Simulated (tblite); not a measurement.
Compound: CH₁₂OSi₅.
Bonds: O1–C2 (double), C2–Si3, C2–Si4, Si4–Si5, Si5–Si6, Si6–Si7. Hydrogens: H8, H9, H10 on Si3; H11, H12 on Si4; H13, H14 on Si5; H15, H16 on Si6; H17, H18, H19 on Si7.

Structure optimised with GFN2-xTB, isolated species.

**Question.** What internal coordinates does the optimisation give?

**Answer.** 
```
                   bond  length (pm)   order
                  O1=C2        122.9  double
                 C2–Si3        192.2  single
                 C2–Si4        193.4  single
                Si4–Si5        231.3  single
                Si5–Si6        233.3  single
                Si6–Si7        231.4  single
Si3–H8, Si3–H9, Si3–H10        146.0  single
       Si4–H11, Si4–H12        146.8  single
       Si5–H13, Si5–H14        147.5  single
                Si6–H15        148.6  single
                Si6–H16        146.8  single
       Si7–H17, Si7–H18        147.1  single
                Si7–H19        146.0  single
```

Bonds in one row agree within 1 pm and their mean is given. Orders are formal, as drawn. A selection of angles:
```
      angle  degrees
  O1–C2–Si3    118.2
  O1–C2–Si4    116.1
 Si3–C2–Si4    125.7
  C2–Si3–H8    106.4
 C2–Si3–H10    109.5
  H8–Si3–H9    110.6
 C2–Si4–Si5     99.1
 C2–Si4–H11    104.5
 C2–Si4–H12    102.4
Si5–Si4–H11    124.6
Si5–Si4–H12    118.1
H11–Si4–H12    104.7
Si4–Si5–Si6    110.0
Si4–Si5–H13    107.9
Si6–Si5–H13    115.4
Si6–Si5–H14    113.0
H13–Si5–H14    102.6
Si5–Si6–Si7    118.0
Si5–Si6–H15    104.9
Si5–Si6–H16    109.1
Si7–Si6–H15    107.1
Si7–Si6–H16    113.8
H15–Si6–H16    102.3
Si6–Si7–H17    110.7
Si6–Si7–H19    115.8
H17–Si7–H18    104.9
H18–Si7–H19    107.5
```

Dihedral angles: O1–C2–Si4–Si5 28° (synperiplanar); C2–Si4–Si5–Si6 -13° (synperiplanar); Si4–Si5–Si6–Si7 60° (synclinal). The mirror-image conformer, all signs reversed, is as good.

Of the pairs four or more bonds apart, O1···Si6 is among the closest relative to their van der Waals radii: 2.58 Å, 71 % of the sum of Bondi's values. Si4 (SiH2 silicon) is distorted tetrahedral (angles from 99.1° to 124.6°). Si7 (SiH3 silicon) is distorted tetrahedral (angles from 104.9° to 115.8°). Si5 (SiH2 silicon) is distorted tetrahedral (angles from 102.6° to 115.4°). Si6 (SiH2 silicon) is distorted tetrahedral (angles from 102.3° to 118.0°). Si3 (SiH3 silicon) is distorted tetrahedral (angles from 105.9° to 112.2°).

Point group: C1 (no symmetry element, even within 0.4 Å). Its GFN2-xTB frequencies are all real (lowest 16 cm⁻¹). The numbers are those of one conformer. 3 starts were optimised and ended at 0.00, 4.91 and 5.95 kcal/mol (GFN2-xTB); the lowest of these is shown.

These are computed values.

Wall-clock times with 19 atoms in the input: GFN2-xTB harmonic vibrations run, 1.2 s; GFN2-xTB geometry optimisation, 3.3 s. They ran on one thread of Arm Neoverse V1. The times give a sense of scale, and aren't a controlled comparison. The hosts were shared with other jobs.
